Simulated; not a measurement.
**Which isomer of CH5FNSi gives these data?**

These gas-phase data were calculated for one isomer of CH5FNSi at BLYP-D3(BJ)/def2-SVP (harmonic, unscaled wavenumbers; equilibrium rotational constants with average atomic masses):

| Item | Value |
| --- | --- |
| rotational constants | 6.408, 5.937, 3.537 GHz |
| all wavenumbers above 1500 cm⁻¹ | 3543, 3455, 3147, 3048, 2174, 1503 |

Candidates:

(1) `[CH2][Si@H](N)F`, a doublet
(2) `CN[SiH]F`, a doublet
(3) `C[Si](N)F`, a doublet

Assign the data to one candidate and say why.

Candidate (1). The band at 2174 cm⁻¹ lies where the Si–H stretch is expected; (3) has no mode between 2000 and 2380 cm⁻¹. 2 modes lie between 3250 and 3800 cm⁻¹, one for each N–H bond, while (2) has 1.

The same quantities for all candidates:

```
     rotational constants (GHz)         wavenumbers above 1500 cm⁻¹  E above the lowest, BLYP-D3(BJ)/def2-SVP (kcal/mol)
(1)         6.408, 5.937, 3.537  3543, 3455, 3147, 3048, 2174, 1503                                                 10.1
(2)         19.63, 2.981, 2.723        3457, 3023, 2964, 2909, 2008                                                 15.5
(3)         6.435, 5.821, 3.457  3514, 3426, 3055, 3038, 2947, 1502                                                  0.0
```

Harmonic stretches to hydrogen usually lie a few per cent above observed fundamentals. Each candidate is one conformer. Open shells are spin-unrestricted. Programs: an electronic-structure code.

Run times: 6 timed runs behind this (inputs of 9 atoms) took 13 to 32 s of wall time each (median 29 s), on 2 threads of Intel Xeon 6975P-C (Granite Rapids). Launch command: `dft run input.yaml --threads 2 --pin off --max-ram 4350MiB --events-out events.jsonl --progress --plain --runs-dir runs`. The hosts were shared with other jobs. The program was a development build.
